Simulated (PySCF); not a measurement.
Compound: C6H8NP.
Numbering: `[CH3:1][c:2]1[cH:3][n:4][p:5][c:6]([CH3:7])[cH:8]1` (hydrogens: H9, H10, H11 on C1; H12 on C3; H13, H14, H15 on C7; H16 on C8)

Geometry (PBE0-D3(BJ)/def2-SVP, Å), atoms numbered from 1 in this order:
```xyz
16
C6H8NP angstrom
C     -2.393   -0.978    0.156
C     -1.279    0.019    0.031
C     -1.575    1.359   -0.292
N     -0.705    2.340   -0.396
P      0.925    2.193   -0.179
C      1.146    0.501    0.190
C      2.531   -0.028    0.432
C      0.046   -0.361    0.253
H     -2.048   -1.999   -0.059
H     -2.808   -0.978    1.178
H     -3.221   -0.742   -0.529
H     -2.631    1.616   -0.476
H      3.275    0.781    0.467
H      2.586   -0.582    1.382
H      2.832   -0.722   -0.370
H      0.234   -1.416    0.494
```

Level of theory: TDDFT PBE0/def2-SVPD, vertical, gas phase, core orbitals frozen in the response in PySCF.

Excitation energies and transition dipoles (atomic units, axes of the coordinates) of those of the lowest 6 singlets that add 0.02 au or more to the mean polarisability:

| state | ΔE (hartree) | μx | μy | μz |
| --- | --- | --- | --- | --- |
| S1 | 0.1387 | -0.027 | 0.044 | 0.210 |
| S3 | 0.1686 | 0.824 | 0.407 | 0.000 |
| S4 | 0.1861 | -0.102 | -0.200 | 0.308 |
| S5 | 0.1875 | 0.234 | 0.952 | -0.112 |
| S6 | 0.2047 | 0.035 | -0.051 | -0.203 |

Question: What does each state add to αxx, αyy and αzz, and how do the sums compare with the full static tensor?

Answer: Each state adds 2 μα² / ΔE.

```tsv
state	αxx (au)	αyy (au)	αzz (au)
S1	0.01	0.03	0.64
S3	8.05	1.97	0.00
S4	0.11	0.43	1.02
S5	0.58	9.66	0.13
S6	0.01	0.03	0.40
all 6 states	8.8	12.1	2.2
full response	130.0	112.1	67.7
share (%)	7	11	3
```

The rest comes from the higher roots of the same response equations.

Question: Give the full tensor and its principal values.

Answer: In au, rows and columns x, y, z:
```
x   130.0   9.3   4.4
y     9.3 112.1  -9.1
z     4.4  -9.1  67.7
```
Principal values 65.3, 110.6 and 133.9 au; mean 103.3 au (15.30 Å³).

Question: By how much does the contribution of these states grow at 1064 nm?

Answer: With ω = 0.0428 hartree each state's term in the mean polarisability goes from f / ΔE² to f / (ΔE² − ω²), f = (2/3) ΔE |μ|²; the sum over all 6 states goes from 7.70 to 8.18 au, a rise of 0.48 au. The full frequency-dependent response rises by 1.51 au, from 103.26 to 104.78 au.

On one thread, Arm Neoverse V2 (aarch64), shared host with 192 logical CPUs at a one-minute load of 34, this took 44 s and 1.0 GiB of memory at its peak.
